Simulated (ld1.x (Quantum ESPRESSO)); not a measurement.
# Building the ultrasoft potential for Ac (Z = 89) (revPBE, non-relativistic).

Ac (Z = 89), ultrasoft, made with ld1.x (Quantum ESPRESSO) 7.5 (revPBE, non-relativistic). Core [Xe] 4f14 5d10, reference 5f0 6s2 6p6 6d1.5 7s1.5 7p0. Waves: 6s (bound): rcut 2.30, rcutus 2.70 bohr; 7s (bound): rcut 2.30, rcutus 2.70 bohr; 6p (bound): rcut 2.65, rcutus 3.00 bohr; 7p (bound, empty): rcut 2.65, rcutus 3.00 bohr; 6d (bound): rcut 3.30, rcutus 4.25 bohr; 6d channel at 0.1 Ry: rcut 3.30, rcutus 4.25 bohr; 5f (bound, empty): rcut 1.65, rcutus 1.95 bohr; 5f channel at 0.95 Ry: rcut 1.65, rcutus 1.95 bohr. Local part: all-electron potential smoothed inside 2.25 bohr (lloc = -1). Core correction: a·sin(br)/r model core inside 1.30 bohr. Augmentation charge: built from norm-conserving waves at rcut, not smoothed further.

(1) Is the overlap operator S = 1 + Σ q|β⟩⟨β| positive definite (Bessel basis up to 400 Ry)?

A Bessel basis up to 400 Ry misses an occupied level by 0.64 Ry, so cutoffs and ghosts were not judged. The potential misses its own reference levels by up to 0.7 eV.

## Answers

(1) Yes: its lowest eigenvalue is 0.05 (p channel).

Its largest configuration-test error is +1053 meV (5f0 6s2 6p6 6d1 7s0 7p0), which is poor. Test run stopped at test 4 of 7 (negative rho).

Run time: the calculation behind this took 2.1 s of wall time on one thread (processor not recorded).
